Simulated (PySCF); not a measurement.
Cu(IH)(CF3), C4H4CuF3N2 (singlet state).
Bonds: Cu1–C2, Cu1–C11, C2–N3, C2–N6, N3–C4, C4–C5, C5–N6, C11–F12, C11–F13, C11–F14. Hydrogens: H7 on N3; H8 on C4; H9 on C5; H10 on N6.

Method: PBE0-D3(BJ)/def2-SVP geometry optimisation, gas phase in PySCF 2.14.0; density fitting, grid level 1; the optimiser is geomeTRIC in internal coordinates, started from a GFN2-xTB structure with every atom displaced at random (about 0.03 Å).

Step 0: E = -59943.9723 eV
```
atom  x, y, z in Å  |  force x, y, z in eV/Å
Cu1     0.0636   -0.0716   -1.4575   -0.355   0.397  -0.276
C2     -0.0212   -0.0190    0.4814   -0.604   0.977  -1.980
N3      0.3316   -1.0014    1.2870    1.906  -1.612   0.885
C4      0.3419   -0.6367    2.6154   -2.153   1.723  -1.193
C5     -0.2757    0.5911    2.5981    0.519   1.306   3.396
N6     -0.4192    0.9895    1.3126    0.825  -2.822   0.087
H7      0.7823   -1.8841    0.9914   -0.557   0.864  -0.193
H8      0.5480   -1.2787    3.4178    0.441  -0.991   1.138
H9     -0.5388    1.2697    3.5004    0.464  -1.226  -1.715
H10    -0.7729    1.8551    1.0326   -0.667   1.567  -0.766
C11    -0.0096    0.0141   -3.4604    0.183   0.718  -1.632
F12    -1.0614   -0.5511   -4.0907   -1.320  -0.241   0.637
F13     0.9930   -0.6034   -4.1226    1.370  -0.391   0.496
F14     0.0191    1.2829   -4.0623   -0.051  -0.269   1.117
```

**Question.** Estimate the geometry and energy of step 1. (The exact step hangs on the optimiser's Hessian estimate; all steps are aligned on step 0, rigid shifts and turns removed.)

**Answer.** E = -59944.2886 eV, largest force 2.409 eV/Å
```
atom  x, y, z in Å  |  force x, y, z in eV/Å
Cu1     0.0581   -0.0760   -1.5000   -0.219   0.124  -0.026
C2      0.0151   -0.1063    0.4271   -0.371   0.674   0.381
N3      0.3689   -1.0468    1.3058    0.959  -0.306   1.208
C4      0.2898   -0.5922    2.6148   -0.557  -1.012   0.834
C5     -0.2808    0.6447    2.6215    1.005  -1.054  -0.726
N6     -0.3769    0.8792    1.2765   -0.938   1.839  -1.241
H7      0.8227   -1.9200    1.0536   -0.200   0.105  -0.051
H8      0.4880   -1.2363    3.4596    0.254  -0.215   0.132
H9     -0.5351    1.3420    3.4331    0.059  -0.287  -0.505
H10    -0.7326    1.7508    0.9186   -0.102   0.230  -0.267
C11    -0.0227    0.0425   -3.4743    0.125   0.570   0.110
F12    -1.1344   -0.5151   -4.0334    0.274   0.024  -0.041
F13     1.0374   -0.5544   -4.0956   -0.300   0.086  -0.069
F14    -0.0171    1.3443   -3.9640    0.012  -0.779   0.261
```

The energy changes by -0.3162 eV. The first-order estimate −F·Δx gives -1.0060 eV and the mean of the old and new forces, exact on a quadratic surface, -0.3173 eV. The step makes an angle of 69° with the force vector and moves no atom by more than 0.160 Å.

What follows is the cost of the whole optimisation. The run took 7.0 min wall on one thread of an Intel Xeon at 2.50 GHz (shared host), and the process peaked at 0.79 GiB of memory.
